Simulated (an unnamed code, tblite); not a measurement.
Removing an electron: In(NCMe)H3 (C₂H₆InN). Total charge 0; singlet. Geometry: PBE-D4/def2-SVP. The unnamed code, gas phase; energy differences of separate SCF runs; the oxidised species was run as a doublet alone.

```csv
atom,x (Å),y (Å),z (Å)
In1,2.328,-0.391,1.293
N2,0.216,-0.044,0.127
C3,-0.791,0.129,-0.436
C4,-2.044,0.345,-1.136
H5,-2.792,-0.410,-0.821
H6,-1.889,0.260,-2.230
H7,-2.439,1.355,-0.909
H8,3.139,0.982,0.567
H9,2.615,-1.992,0.643
H10,1.657,-0.232,2.903
```

In the def2 sets In takes a core potential; there is no spin–orbit coupling. The xTB rows come from tblite.

```csv
level,−HOMO (eV),vertical IE (eV),−LUMO (eV),HOMO–LUMO gap (eV)
GFN1-xTB,11.06,13.81,7.17,3.89
GFN2-xTB,10.53,13.41,7.42,3.11
r2SCAN-D4/def2-TZVP,6.24,9.14,1.31,4.93
PBE0-D4/def2-TZVP,7.12,9.26,0.47,6.65
```

Run but left out: PBE-D4/def2-TZVP (charge +1 doublet: an occupied level 0.18 eV above an empty one).  Raw xTB energy differences between charge states are shifted by several eV; the methods need an empirical correction for them.

The unnamed code was a development build.
